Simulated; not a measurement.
C10H14Br2O4V, that is trans-[VBr2(acac)2]- with one electron fewer. The state is a doublet with charge 0. Geometry PBE-D4/def2-SVP, that of the charge -1 triplet; atoms count from 1.

```csv
atom,x (Å),y (Å),z (Å)
V1,0.003,-0.007,-0.002
Br2,0.286,-2.146,1.309
Br3,-0.277,2.133,-1.315
O4,1.866,-0.177,-0.674
C5,2.922,0.367,-0.208
C6,4.189,0.096,-0.997
C7,2.978,1.169,0.956
C8,1.855,1.455,1.768
C9,2.020,2.313,3.007
O10,0.668,1.038,1.551
H11,5.082,0.583,-0.562
H12,4.357,-0.999,-1.052
H13,4.050,0.450,-2.040
H14,3.953,1.576,1.259
H15,3.066,2.633,3.175
H16,1.660,1.750,3.893
H17,1.373,3.210,2.914
O18,-1.855,0.166,0.676
C19,-2.916,-0.373,0.213
C20,-4.176,-0.104,1.013
C21,-2.980,-1.167,-0.956
C22,-1.861,-1.453,-1.773
C23,-2.036,-2.298,-3.020
O24,-0.670,-1.047,-1.556
H25,-5.078,-0.565,0.567
H26,-4.039,-0.491,2.044
H27,-4.326,0.992,1.099
H28,-3.958,-1.566,-1.259
H29,-3.083,-2.618,-3.181
H30,-1.386,-3.195,-2.944
H31,-1.686,-1.725,-3.903
```

Single mean-field runs in def2-TZVP are fitted with def2-universal-jkfit.

Problem. Estimate the Mulliken populations of the heavy atoms from the PBE0/def2-TZVP orbitals of the program.

Solution. 
| atom | charge (e) | spin (α − β) | d electrons |
| --- | --- | --- | --- |
| V1 | 0.53 | 1.27 | 3.19 |
| Br2 | -0.33 | -0.06 | – |
| Br3 | -0.33 | -0.06 | – |
| O4 | -0.34 | -0.03 | – |
| C5 | 0.49 | 0.01 | – |
| C6 | -0.39 | 0.00 | – |
| C7 | -0.48 | -0.02 | – |
| C8 | 0.49 | 0.01 | – |
| C9 | -0.39 | 0.00 | – |
| O10 | -0.33 | -0.03 | – |
| O18 | -0.33 | -0.03 | – |
| C19 | 0.49 | 0.01 | – |
| C20 | -0.39 | 0.00 | – |
| C21 | -0.48 | -0.02 | – |
| C22 | 0.49 | 0.01 | – |
| C23 | -0.39 | 0.00 | – |
| O24 | -0.33 | -0.03 | – |
Mulliken values depend strongly on the basis.

Problem. Where does the spin sit?

Solution. Summed by element: V 1.27, Br -0.13, O -0.14, C -0.01, H 0.01, of 1 unpaired in all. Largest on single atoms: V1 1.27, Br2 -0.06, Br3 -0.06.

Problem. And the Mayer bond orders between heavy atoms (over 0.3)?

Solution. V1–Br2 1.06 (2.53 Å); V1–Br3 1.06 (2.53 Å); V1–O4 0.71 (1.99 Å); V1–O10 0.71 (1.99 Å); V1–O18 0.71 (1.99 Å); V1–O24 0.71 (1.99 Å); O4–C5 1.31 (1.28 Å); C5–C6 0.98 (1.52 Å); C5–C7 1.38 (1.41 Å); C7–C8 1.38 (1.41 Å); C8–C9 0.98 (1.52 Å); C8–O10 1.32 (1.28 Å); O18–C19 1.32 (1.28 Å); C19–C20 0.98 (1.52 Å); C19–C21 1.38 (1.41 Å); C21–C22 1.38 (1.41 Å); C22–C23 0.98 (1.52 Å); C22–O24 1.32 (1.28 Å).
